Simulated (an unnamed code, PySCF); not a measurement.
Energy difference R1 + R2 → P1, each structure at its B3LYP-D3(BJ)/def2-TZVP stationary point, reached from a drawn start (curvature not checked).
R1, C6H6 (SMILES c1ccccc1) (charge 0, multiplicity 1):
```xyz
12

C      0.0000     1.3905     0.0000
C      1.2042     0.6952     0.0000
C      1.2042    -0.6952     0.0000
C      0.0000    -1.3905     0.0000
C     -1.2042    -0.6952     0.0000
C     -1.2042     0.6952     0.0000
H      0.0000     2.4730     0.0000
H      2.1417     1.2365     0.0000
H      2.1417    -1.2365     0.0000
H      0.0000    -2.4730     0.0000
H     -2.1417    -1.2365     0.0000
H     -2.1417     1.2365     0.0000
```
R2: H2O (SMILES O), charge 0, multiplicity 1.
P1, C6H8O (SMILES O.c1ccccc1) (charge 0, multiplicity 1):
```csv
atom,x (Å),y (Å),z (Å)
C,-1.2840,0.5363,-0.5745
C,-0.1772,1.3791,-0.5755
C,1.1068,0.8428,-0.5746
C,1.2840,-0.5363,-0.5745
C,0.1772,-1.3791,-0.5755
C,-1.1068,-0.8428,-0.5746
H,-2.2824,0.9538,-0.5695
H,-0.3151,2.4529,-0.5776
H,1.9676,1.4988,-0.5721
H,2.2824,-0.9538,-0.5695
H,0.3151,-2.4529,-0.5776
H,-1.9676,-1.4988,-0.5721
O,0.0000,0.0000,2.6952
H,-0.0539,-0.7533,2.0964
H,0.0539,0.7533,2.0964
```

P less R. No zero-point or thermal terms. One arrangement of each flexible species, with no search for the lowest. No counterpoise correction.

Cores are frozen in the correlated methods.

The values were computed with the unnamed code (Gaussian basis) for Hartree–Fock, density functionals and correlated methods; PySCF for the D3/D4 terms. Each number belongs to the level named beside it.

Problem. What is the computed reaction energy (HF/aug-cc-pVDZ)?

Solution. -36 meV

Problem. Give the reaction energy at the level MP2/aug-cc-pVQZ.

Solution. -160 meV

Problem. Estimate the reaction energy that PBE-D3(BJ)/def2-TZVPPD returns for this input.

Solution. -149 meV

The unnamed code is a quantum-chemistry and plane-wave program.
